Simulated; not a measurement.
Reactions of CH3F2NSi, SMILES `C=N[SiH](F)F`.

Program: an electronic-structure code. Geometries: PBE0-D4/def2-TZVP. ΔE: electronic, gas phase. CBS: MP2 limit from def2 TZ/QZ plus the TZ coupled-cluster correction, frozen cores. This one scheme is used for every species. DFT in def2-TZVPP. B3LYP here is the variant with VWN-RPA as its local correlation; programs differ in this. For Ge outer-core shells are correlated without core-valence functions, which leaves a few kJ/mol of doubt a bond. Scalar relativity is left out up to krypton. Each species was taken in one conformer, which may not be the lowest.

```csv
reaction,B2PLYP (kcal/mol),ωB97M-V (kcal/mol),B3LYP-D4 (kcal/mol),r2SCAN-D4 (kcal/mol)
`C=N[SiH](F)F` + `O[SiH2]O` → `O[SiH2]O[SiH](F)F` + `C=N`,-19.9,-19.4,-19.9,-19.4
`C=N[SiH](F)F` + `N[SiH](Cl)Cl` → `F[SiH](F)N[SiH](Cl)Cl` + `C=N`,-4.7,-5.8,-5.5,-5.4
`C=N[SiH](F)F` + `CO[SiH2]S` → `CO[SiH2]S[SiH](F)F` + `C=N`,-2.5,-4.6,-4.0,-4.8
`C=N[SiH](F)F` + `CN[SiH2]O` → `CN([SiH2]O)[SiH](F)F` + `C=N`,-5.8,-7.1,-6.4,-6.7
`C=N[SiH](F)F` + `[SiH3][O][GeH3]` → `F[SiH](F)O[SiH3]` + `C=[N][GeH3]`,-11.4,-11.0,-11.3,-11.4
`C=N[SiH](F)F` + `C=[CH][AlH2]` → `F[SiH](F)[AlH2]` + `C=CN=C`,25.6,27.5,23.9,24.0
`C=N[SiH](F)F` + `[SiH3]S` → `F[SiH](F)S[SiH3]` + `C=N`,-2.1,-3.4,-2.9,-3.9
`C=N[SiH](F)F` + `O[SiH2]S` → `F[SiH](F)O[SiH2]S` + `C=N`,-19.1,-18.7,-19.2,-18.5
```

Question: Give the CCSD(T)/CBS values in the same order. (Estimate.)

Answer: Computed: -20.4, -6.3, -4.5, -7.7, -12.0, 25.9, -3.6, -19.7 kcal/mol.

Largest T1 diagnostic: 0.013, for `C=N[SiH](F)F`.

Wall times of runs on species here (5 to 14 atoms): PBE0-D4/def2-TZVPP single point (20 runs), 0.8 to 7.5 s each on 2 to 4 threads, plus one NVIDIA H100 GPU for 3 of the runs; PBE0-D4/def2-TZVP vibrational analysis (14 runs), 11 s to 3.3 min each on 2 to 4 threads, plus one NVIDIA H100 GPU for one of the runs. They ran on various AMD EPYC, Arm Neoverse and Intel Xeon processors (where recorded). Some hosts and some GPUs were shared with other jobs. The program was a development build.
